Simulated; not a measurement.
**Loss of CH4: C3H12GaN → C2H8GaN + CH4**

Species: C3H12GaN `C[N+](C)(C)[GaH3-]`, singlet; C2H8GaN `C[N](C)[GaH2]`, singlet; CH4 (methane) `C`, singlet. This is a balance of energies; it says nothing on the path, which may need atoms to shift.

Shapes, held fixed at every level: PBE0-D4/def2-TZVP. Programs: an electronic-structure code. Electronic energies: no zero-point or thermal term.

(1) Estimate ΔE of this reaction.

Answers

(1) MP2/def2-TZVPP gives ΔE = +1.8 kJ/mol; the levels span -17.4 to +24.3. That is about zero within the method's error. They disagree on the sign: 5 of 8 are positive. The median of the levels is +1.6. No measured value is set beside it here. Relativity is left out for Ga. Outer-core shells of Ga are correlated, in sets that cover them unevenly.

| level | kind | ΔE (kJ/mol) |
| --- | --- | --- |
| HF/def2-SVP | Hartree–Fock | -17.4 |
| SPW92/def2-TZVPP | LDA | +24.3 |
| BHLYP-D4/def2-TZVPP | global hybrid | -1.1 |
| PBE0-D4/def2-TZVPP | global hybrid | 0.0 |
| wB97X-V/def2-TZVPP | range-separated hybrid | +3.7 |
| MP2/def2-SVP | perturbation theory | +2.1 |
| CCSD/def2-SVP | coupled cluster or CI | +1.5 |
| MP2/def2-TZVPP | perturbation theory | +1.8 |

Cost: 20 timed runs behind this (inputs of 5 to 17 atoms) took 0.2 s to 3.2 min of wall time each (median 3.3 s), on 2 to 8 threads of Arm Neoverse V1 (where recorded). Some hosts were shared, so the times are rough. The program was a development build.
